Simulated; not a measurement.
`CB(N)Cl` + CH₃NH₂ → `CNB(C)Cl` + NH₃  (ligand exchange at a B–N bond)

Calculated with an electronic-structure code (gas phase, PBE0-D4/def2-TZVP geometries, no zero-point term in ΔE). CBS: MP2 limit from def2 TZ/QZ plus the TZ coupled-cluster correction, frozen cores. This one scheme is used for every species. Functionals use def2-TZVPP. B3LYP here is the variant with VWN-RPA as its local correlation; programs differ in this. One conformer a species, not always the lowest.

```json
{"level": "revPBE-D4", "ΔE (kJ/mol)": "-12.2", "difference from CCSD(T)/CBS": "0.5"}
{"level": "ωB97X-V", "ΔE (kJ/mol)": "-9.1", "difference from CCSD(T)/CBS": "3.6"}
{"level": "ωB97M-V", "ΔE (kJ/mol)": "-9.7", "difference from CCSD(T)/CBS": "3.0"}
{"level": "B2PLYP", "ΔE (kJ/mol)": "-8.6", "difference from CCSD(T)/CBS": "4.1"}
{"level": "B3LYP", "ΔE (kJ/mol)": "-5.6", "difference from CCSD(T)/CBS": "7.1"}
{"level": "RPA@PBE/def2-TZVPP", "ΔE (kJ/mol)": "-11.6", "difference from CCSD(T)/CBS": "1.1"}
{"level": "HF/def2-SVP", "ΔE (kJ/mol)": "-0.6", "difference from CCSD(T)/CBS": "12.1"}
{"level": "SCS-MP2/def2-TZVPP", "ΔE (kJ/mol)": "-11.1", "difference from CCSD(T)/CBS": "1.6"}
{"level": "CCSD/def2-TZVPP", "ΔE (kJ/mol)": "-10.2", "difference from CCSD(T)/CBS": "2.5"}
{"level": "CCSD(T)/def2-TZVPP", "ΔE (kJ/mol)": "-12.2", "difference from CCSD(T)/CBS": "0.5"}
{"level": "CCSD(T)/CBS", "ΔE (kJ/mol)": "-12.7", "difference from CCSD(T)/CBS": "0"}
```

Largest T1 diagnostic among the species: 0.011.

In def2-TZVPP, CCSD(T) changes the Hartree–Fock value by −11.7 kJ/mol (the triples alone add −2.0 kJ/mol) and MP2 changes it by −13.2 kJ/mol. The D4 term adds −4.9 kJ/mol with B3LYP and −2.9 kJ/mol with PBE0; it sums over pairs of atoms, weighted by their polarisabilities, and B3LYP, whose exchange is more repulsive, gets the larger term. Leaving LDA and LC-ωPBE aside and taking each functional with its dispersion term where it has one, the values spread over 3.6 kJ/mol, from revPBE-D4 to B2PLYP. LDA lies −5.9 kJ/mol from PBE without D4.

CCSD(T)/CBS has its own doubt, a few kJ/mol and more with outer-core shells, so smaller differences from it don't rank the levels.

Wall times of runs on species here (4 to 12 atoms): revPBE-D4/def2-TZVPP single point (4 runs), 0.56 to 2 s each; CCSD(T)/def2-SVP single point (4 runs), 0.51 to 4.7 s each; wB97M-V/def2-TZVPP single point (4 runs), 1.9 to 10 s each; PBE0-D4/def2-TZVP vibrational analysis (4 runs), 7.5 s to 2.7 min each. They ran on 2 to 4 threads of AMD EPYC 7R13 or Arm Neoverse V2 (where recorded). Some hosts were shared with other jobs. The program was a development build.
